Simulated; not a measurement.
[closo-1-(OMe)B7H6]2- (CH9B7O²⁻). Total charge -2; singlet. Geometry PBE-D4/def2-SVPD; atoms count from 1.

```xyz
18

B    -1.160   -0.476    0.609
B     0.399   -0.518    1.220
B     0.161    0.284   -0.415
B     0.503   -1.208   -1.390
B     1.426   -0.979   -0.013
B    -0.129   -1.920    0.174
B    -1.097   -0.911   -1.001
H    -2.172   -0.185    1.248
H     0.721   -0.262    2.380
O     0.345    1.692   -0.787
C     0.015    2.607    0.205
H    -1.059    2.530    0.520
H     0.193    3.646   -0.173
H     0.620    2.466    1.138
H     0.925   -1.553   -2.493
H     2.645   -1.119    0.069
H    -0.281   -3.103    0.480
H    -2.054   -0.992   -1.771
```

A multiply charged anion in the gas phase is held together partly by the finite basis. The highest occupied level of the charge -2 singlet lies above zero (up to 2.39 eV). The electron is either unbound and held by the finite basis, or the level is raised by self-interaction error.

Q: Estimate the Mulliken populations from the PBE0/def2-TZVPD orbitals of the program.

A: 
| atom | charge (e) |
| --- | --- |
| B1 | 0.23 |
| B2 | 0.25 |
| B3 | -0.54 |
| B4 | 0.23 |
| B5 | 0.35 |
| B6 | -0.66 |
| B7 | 0.33 |
| H8 | -0.19 |
| H9 | -0.19 |
| O10 | -1.14 |
| C11 | -0.51 |
| H12 | 0.19 |
| H13 | 0.14 |
| H14 | 0.19 |
| H15 | -0.18 |
| H16 | -0.18 |
| H17 | -0.12 |
| H18 | -0.18 |
Mulliken values and Mayer orders depend strongly on the basis. With diffuse functions, as here, like atoms can get unlike values, and bond orders can come out too low or too high.

Q: And the Mayer bond orders between bonded heavy atoms (over 0.3)?

A: B1–B2 0.70 (1.67 Å); B1–B3 0.60 (1.84 Å); B1–B6 0.73 (1.83 Å); B1–B7 0.41 (1.67 Å); B2–B3 0.57 (1.84 Å); B2–B5 0.41 (1.67 Å); B2–B6 0.73 (1.83 Å); B3–B4 0.63 (1.82 Å); B3–B5 0.95 (1.83 Å); B3–B7 0.96 (1.83 Å); B4–B5 0.51 (1.67 Å); B4–B6 0.72 (1.83 Å); B4–B7 0.52 (1.67 Å); B5–B6 0.67 (1.83 Å); B6–B7 0.68 (1.83 Å); O10–C11 1.12 (1.39 Å). Values over 0.3 also appear between atoms too far apart for a bond (B1–B4 0.53 at 2.70 Å; B1–B5 0.31 at 2.71 Å; B2–B4 0.53 at 2.70 Å; B2–B7 0.32 at 2.71 Å; B3–B6 1.07 at 2.30 Å; B5–B7 0.40 at 2.71 Å); they arise where an orbital or an unpaired electron spreads over both atoms.
